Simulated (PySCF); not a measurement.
**Basis-set dependence of population analyses: `C[O+](C)[GaH2-][Cl]`**

Species: C2H8ClGaO.
SMILES with atom numbers: `[CH3:1][O+:2]([CH3:3])[GaH2-:4][Cl:5]` (hydrogens: H6, H7, H8 on C1; H9, H10, H11 on C3; H12, H13 on Ga4)

PBE0 throughout (PySCF), one geometry, spherical d and f functions. The structure is a single PBE0-D3(BJ)/def2-SVP conformer in the gas phase; no vibrational or solvent corrections. The calculation is non-relativistic, for gallium too. Atoms taken as equivalent share a column and are averaged.

Mulliken charges (e):

```
      basis  functions   C1/C3      O2     Ga4     Cl5  H6 (×6)  H12/H13
     STO-3G         50  -0.126  -0.156  +0.205  -0.375   +0.117   -0.060
   pcSseg-0         81  -0.347  -0.731  +0.709  -0.492   +0.259   -0.172
      6-31G         83  -0.251  -0.592  +0.429  -0.421   +0.210   -0.086
     6-31G*        108  -0.284  -0.475  +0.025  -0.300   +0.209   +0.031
    cc-pVDZ        127  +0.059  -0.356  +0.378  -0.367   +0.074   -0.109
   def2-SVP        132  +0.108  -0.461  +0.464  -0.353   +0.071   -0.145
aug-cc-pVDZ        204  +0.879  -0.398  -0.064  -0.533   -0.175   +0.143
  def2-TZVP        226  -0.248  -0.194  +0.373  -0.395   +0.152   -0.100
    cc-pVTZ        279  -0.122  -0.199  +0.238  -0.342   +0.114   -0.070
   pcSseg-2        326  +0.146  -0.410  +0.478  -0.392   +0.055   -0.150
```

IAO charges (e):

```csv
basis,functions,C1/C3,O2,Ga4,Cl5,H6 (×6),H12/H13
STO-3G,50,-0.243,-0.189,+0.498,-0.380,+0.155,-0.187
pcSseg-0,81,-0.223,-0.302,+0.461,-0.397,+0.163,-0.146
6-31G,83,-0.246,-0.296,+0.467,-0.408,+0.169,-0.141
6-31G*,108,-0.208,-0.305,+0.458,-0.404,+0.157,-0.139
cc-pVDZ,127,-0.207,-0.302,+0.482,-0.404,+0.156,-0.149
def2-SVP,132,-0.198,-0.300,+0.482,-0.395,+0.153,-0.155
aug-cc-pVDZ,204,-0.216,-0.307,+0.492,-0.411,+0.160,-0.150
def2-TZVP,226,-0.215,-0.311,+0.501,-0.411,+0.160,-0.154
cc-pVTZ,279,-0.217,-0.310,+0.500,-0.412,+0.160,-0.153
pcSseg-2,326,-0.216,-0.311,+0.500,-0.412,+0.160,-0.153
```

Hirshfeld charges (e):

```json
{"basis": "STO-3G", "functions": "50", "C1/C3": "+0.061", "O2": "-0.022", "Ga4": "+0.272", "Cl5": "-0.364", "H6 (×6)": "+0.038", "H12/H13": "-0.119"}
{"basis": "pcSseg-0", "functions": "81", "C1/C3": "-0.011", "O2": "-0.049", "Ga4": "+0.359", "Cl5": "-0.299", "H6 (×6)": "+0.051", "H12/H13": "-0.147"}
{"basis": "6-31G", "functions": "83", "C1/C3": "-0.004", "O2": "-0.079", "Ga4": "+0.336", "Cl5": "-0.309", "H6 (×6)": "+0.056", "H12/H13": "-0.137"}
{"basis": "6-31G*", "functions": "108", "C1/C3": "-0.005", "O2": "-0.062", "Ga4": "+0.288", "Cl5": "-0.293", "H6 (×6)": "+0.054", "H12/H13": "-0.122"}
{"basis": "cc-pVDZ", "functions": "127", "C1/C3": "-0.020", "O2": "-0.044", "Ga4": "+0.323", "Cl5": "-0.281", "H6 (×6)": "+0.052", "H12/H13": "-0.135"}
{"basis": "def2-SVP", "functions": "132", "C1/C3": "-0.022", "O2": "-0.046", "Ga4": "+0.310", "Cl5": "-0.265", "H6 (×6)": "+0.053", "H12/H13": "-0.137"}
{"basis": "aug-cc-pVDZ", "functions": "204", "C1/C3": "-0.031", "O2": "-0.083", "Ga4": "+0.353", "Cl5": "-0.271", "H6 (×6)": "+0.055", "H12/H13": "-0.134"}
{"basis": "def2-TZVP", "functions": "226", "C1/C3": "-0.026", "O2": "-0.073", "Ga4": "+0.338", "Cl5": "-0.273", "H6 (×6)": "+0.055", "H12/H13": "-0.134"}
{"basis": "cc-pVTZ", "functions": "279", "C1/C3": "-0.027", "O2": "-0.064", "Ga4": "+0.331", "Cl5": "-0.274", "H6 (×6)": "+0.054", "H12/H13": "-0.133"}
{"basis": "pcSseg-2", "functions": "326", "C1/C3": "-0.032", "O2": "-0.078", "Ga4": "+0.348", "Cl5": "-0.270", "H6 (×6)": "+0.056", "H12/H13": "-0.135"}
```

ESP-fitted charges (e):

| basis | functions | C1/C3 | O2 | Ga4 | Cl5 | H6 (×6) | H12/H13 |
| --- | --- | --- | --- | --- | --- | --- | --- |
| STO-3G | 50 | -0.449 | +0.129 | +0.158 | -0.334 | +0.192 | -0.104 |
| pcSseg-0 | 81 | -0.401 | -0.160 | +0.750 | -0.456 | +0.196 | -0.255 |
| 6-31G | 83 | -0.319 | -0.199 | +0.571 | -0.437 | +0.176 | -0.175 |
| 6-31G* | 108 | -0.355 | -0.077 | +0.346 | -0.348 | +0.171 | -0.118 |
| cc-pVDZ | 127 | -0.325 | -0.074 | +0.443 | -0.354 | +0.158 | -0.157 |
| def2-SVP | 132 | -0.314 | -0.085 | +0.449 | -0.337 | +0.156 | -0.167 |
| aug-cc-pVDZ | 204 | -0.391 | -0.049 | +0.499 | -0.362 | +0.173 | -0.173 |
| def2-TZVP | 226 | -0.404 | -0.036 | +0.497 | -0.356 | +0.176 | -0.178 |
| cc-pVTZ | 279 | -0.386 | -0.046 | +0.471 | -0.352 | +0.173 | -0.167 |
| pcSseg-2 | 326 | -0.405 | -0.044 | +0.499 | -0.365 | +0.178 | -0.174 |

Some averages cover members that differ in this geometry, most widely: H6 (×6), Mulliken in aug-cc-pVDZ -0.306 to -0.031; H6 (×6), Mulliken in 6-31G* +0.187 to +0.223; H6 (×6), Mulliken in pcSseg-2 +0.035 to +0.070; H6 (×6), Mulliken in 6-31G +0.188 to +0.223 e.

Problem. Which scheme is steadiest as the basis changes?

Solution. Largest range over the bases for any column: Hirshfeld 0.10 e, IAO 0.12 e, ESP-fitted 0.59 e, Mulliken 1.23 e. Hirshfeld charges move least and Mulliken charges most, counted in e. Without the minimal STO-3G basis the ranges are Hirshfeld 0.07, IAO 0.05, ESP-fitted 0.40, Mulliken 1.23 e.

Problem. How much do the charges still move between the two largest bases, cc-pVTZ and pcSseg-2?

Solution. At most, over all atoms: Mulliken 0.268 e, IAO 0.001 e, Hirshfeld 0.018 e, ESP-fitted 0.028 e.

Problem. What do the same runs give for the total energy, the frontier levels and the dipole moment?

Solution. 
```
      basis  energy (Eh)  HOMO (eV)  LUMO (eV)  μ (D)
     STO-3G   -2511.2230      -0.92       3.21   5.88
   pcSseg-0   -2537.6532      -7.65       0.34   5.21
      6-31G   -2540.3341      -7.64       0.18   5.11
     6-31G*   -2540.4529      -7.61       0.23   4.75
    cc-pVDZ   -2540.7341      -7.59       0.30   4.61
   def2-SVP   -2540.2527      -7.53       0.38   4.54
aug-cc-pVDZ   -2540.7481      -7.73      -0.29   4.50
  def2-TZVP   -2540.8304      -7.70       0.12   4.51
    cc-pVTZ   -2540.8701      -7.70       0.11   4.52
   pcSseg-2   -2540.8808      -7.73      -0.02   4.56
```

The dipole is fixed by the density alone, so its range of 1.38 D shows that the density itself changes with the basis, not only its division among atoms.

Cost: 10 timed runs behind this (inputs of 13 atoms) took 5.2 to 55 s of wall time each (median 14 s), on one thread of Arm Neoverse V1 or Arm Neoverse V2. Of these: PBE0/STO-3G NMR shielding, 5.2 s; PBE0/6-31G NMR shielding, 8.2 s; PBE0/def2-SVP NMR shielding, 13 s; PBE0/cc-pVDZ NMR shielding, 14 s; PBE0/def2-TZVP NMR shielding, 29 s; PBE0/pcSseg-2 NMR shielding, 55 s. The times give a sense of scale, and aren't a controlled comparison. The hosts were shared, so the times are rough.
